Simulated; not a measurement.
Results of a calculation; reference values are marked as such.
Po V, configuration [Hg].

Level of theory: scalar-relativistic Kohn-Sham, PBEsol, spin-polarised, spherical densities, finite nucleus; Fermi nuclear charge, rms radius 5.5628 fm (a radial shooting solver on a logarithmic mesh with Libxc functionals).

Energy parts (hartree):
| part | energy |
|---|---|
| total | -22176.4557 |
| kinetic | 25222.1788 |
| electron-nucleus | -55367.7530 |
| Hartree | 8364.8359 |
| exchange-correlation | -395.7173 |

Orbitals (lengths in bohr, moments of r in powers of bohr; <r^-3> diverges for s and p1/2; r(max) is where P^2 peaks; r(90%) holds 90 % of the orbital's charge):
orbital  occ.  eigenvalue (hartree)    r(max)  <r^-3>       <r^4>  r(90%)
1s          2             -3425.792  0.009484       -   3.139e-07  0.0285
2s          2             -619.6117   0.05527       -  0.00004483   0.102
2p          6             -529.0625   0.04623   32550  0.00003778  0.0975
3s          2             -151.5224    0.1559       -    0.001601   0.248
3p          6             -125.7297    0.1565    7621    0.001806   0.256
3d         10             -100.1488    0.1275   911.1    0.001386   0.240
4s          2             -36.37999    0.3497       -     0.03438   0.530
4p          6             -27.92553    0.3697    1901     0.04639   0.572
4d         10             -18.36718    0.3749   202.4     0.06132   0.616
4f         14              -7.87193    0.3344   42.14     0.09129   0.677
5s          2              -7.81047    0.7527       -      0.7652    1.15
5p          6              -5.39704    0.8389   377.0       1.325    1.32
5d         10              -2.70153    0.9953   28.21       3.723    1.72
6s          2              -1.98163     1.718       -       21.95    2.67

The highest occupied level is 6s at -53.923 eV. The electron density at the nucleus is 3.483e+06 e/bohr^3 (large components only). Summed over all electrons, <r^2> = 37.34 bohr^2, which gives a Langevin (diamagnetic) susceptibility term of -29.6 x 10^-6 cm^3/mol.

Time and hardware: the run behind this took 0.26 s of wall time on one thread (processor not recorded).
